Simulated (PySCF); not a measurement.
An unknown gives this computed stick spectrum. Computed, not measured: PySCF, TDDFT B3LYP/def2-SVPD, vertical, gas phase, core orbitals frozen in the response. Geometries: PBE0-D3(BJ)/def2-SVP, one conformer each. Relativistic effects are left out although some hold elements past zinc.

| state | λ (nm) | f |
| --- | --- | --- |
| S1 | 223.1 | 0.012 |
| S2 | 206.3 | 0.0077 |
| S3 | 201.6 | 0.037 |
| S4 | 192.1 | 0.0009 |
| S5 | 187.3 | 0.058 |
| S6 | 186.8 | 0.070 |
| S7 | 184.8 | 0.021 |
| S8 | 184.2 | 0.0093 |
| S9 | 176.6 | 0.093 |
| S10 | 175.8 | 0.018 |

Triplets computed (Tamm–Dancoff): 4.34, 5.47, 5.74, 5.95 eV.

Orbital energies (eV): HOMO-3 -8.64, HOMO-2 -7.95, HOMO-1 -7.17, HOMO -6.58, LUMO -0.07, LUMO+1 0.28, LUMO+2 0.32.

Question: Which structure fits? All have the formula C7H14GeO.
A. `[GeH2]1[C@@H](C=C[C@@H]1OC)CC`
B. `C[C@H]1C[C@]2(C[C@@H]2[O][GeH3])C1`
C. `[GeH3][O][C@H]1CCCC12CC2`
D. `[GeH3][O][C@@H]1CC[C@@H]2C[C@@H]2C1`
E. `C[C@@]1([O][GeH3])C[C@H]2C[C@@H]1C2`

Answer: A. Its S1, at 5.56 eV, is the lowest among the candidates; the nearest of the others has S1 at 5.87 eV. S1 is HOMO→LUMO (94%). Löwdin shares by element: HOMO oxygen 35%, carbon 23% or more, germanium 12% (atoms not listed hold the other 31%); LUMO carbon 74% or more (atoms not listed hold the other 26%). At the same level the other candidates give, for their lowest levels:
- `[GeH3][O][C@@H]1CC[C@@H]2C[C@@H]2C1`: 202 nm (f 0.008); 193 nm (f 0.008); 181 nm (f 0.025); 180 nm (f 0.027); 177 nm (f 0.006); T1 5.86 eV; HOMO -7.12, LUMO -0.03 eV
- `[GeH3][O][C@H]1CCCC12CC2`: 198 nm (f 0.004); 189 nm (f 0.016); 180 nm (f 0.019); 175 nm (f 0.026); 175 nm (f 0.023); T1 5.95 eV; HOMO -7.27, LUMO -0.03 eV
- `C[C@@]1([O][GeH3])C[C@H]2C[C@@H]1C2`: 197 nm (f 0.010); 188 nm (f 0.005); 183 nm (f 0.067); 179 nm (f 0.002); 168 nm (f 0.004); T1 5.97 eV; HOMO -7.35, LUMO -0.03 eV
- `C[C@H]1C[C@]2(C[C@@H]2[O][GeH3])C1`: 211 nm (f 0.011); 200 nm (f 0.001); 198 nm (f 0.074); 190 nm (f 0.028); 180 nm (f 0.014); T1 5.64 eV; HOMO -6.89, LUMO -0.12 eV

Run times: 5 timed runs behind this (TDDFT B3LYP/def2-SVPD; inputs of 23 atoms) took 7.6 to 13 min of wall time each (median 11 min), on one thread of Arm Neoverse N1 or Arm Neoverse V2. The hosts were shared, so the times are rough.
